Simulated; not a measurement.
All-electron atom: U I in [Rn] 5f3.5 6d1 7s1.5 (fractional occupations, a model configuration).

Calculated with a radial shooting solver on a logarithmic mesh with Libxc functionals: non-relativistic Kohn-Sham, PBE, spin-unpolarised, spherical densities, point nucleus; relativity is left out, which matters for an element this heavy.

Energy parts (eV):
total: -698475.67
kinetic: 698334.35
electron-nucleus: -1657170.79
Hartree: 272205.44
exchange-correlation: -11844.67

Orbitals (lengths in bohr, moments of r in powers of bohr; r(90%) holds 90 % of the orbital's charge):
1s: occ. 2; eigenvalue (eV) -100449.1; r(90%) 0.0292; <1/r> 91.44
2s: occ. 2; eigenvalue (eV) -17413.64; r(90%) 0.105; <1/r> 21.68
2p: occ. 6; eigenvalue (eV) -16846.80; r(90%) 0.0935; <1/r> 21.73
3s: occ. 2; eigenvalue (eV) -4382.253; r(90%) 0.249; <1/r> 8.535
3p: occ. 6; eigenvalue (eV) -4105.161; r(90%) 0.241; <1/r> 8.500
3d: occ. 10; eigenvalue (eV) -3587.584; r(90%) 0.217; <1/r> 8.450
4s: occ. 2; eigenvalue (eV) -1100.476; r(90%) 0.520; <1/r> 3.862
4p: occ. 6; eigenvalue (eV) -972.7027; r(90%) 0.525; <1/r> 3.786
4d: occ. 10; eigenvalue (eV) -734.5740; r(90%) 0.533; <1/r> 3.635
4f: occ. 14; eigenvalue (eV) -404.9114; r(90%) 0.538; <1/r> 3.396
5s: occ. 2; eigenvalue (eV) -236.8469; r(90%) 1.07; <1/r> 1.787
5p: occ. 6; eigenvalue (eV) -187.6078; r(90%) 1.12; <1/r> 1.697
5d: occ. 10; eigenvalue (eV) -101.8044; r(90%) 1.28; <1/r> 1.495
6s: occ. 2; eigenvalue (eV) -33.7447; r(90%) 2.43; <1/r> 0.7548
6p: occ. 6; eigenvalue (eV) -20.3570; r(90%) 2.79; <1/r> 0.6627
5f: occ. 3.5; eigenvalue (eV) -7.0489; r(90%) 2.16; <1/r> 0.9913
7s: occ. 1.5; eigenvalue (eV) -2.9909; r(90%) 7.22; <1/r> 0.2502
6d: occ. 1; eigenvalue (eV) -2.7069; r(90%) 5.14; <1/r> 0.4057

The highest occupied level is 6d at -2.707 eV. The electron density at the nucleus is 5.621e+05 e/bohr^3. Summed over all electrons, <r^2> = 112.6 bohr^2, which gives a Langevin (diamagnetic) susceptibility term of -89.2 x 10^-6 cm^3/mol. Virial ratio -V/T = 2.00020. The density falls to 0.001 e/bohr^3 at r = 5.44 bohr.

Cost: the run behind this took 0.21 s of wall time on one thread (processor not recorded).
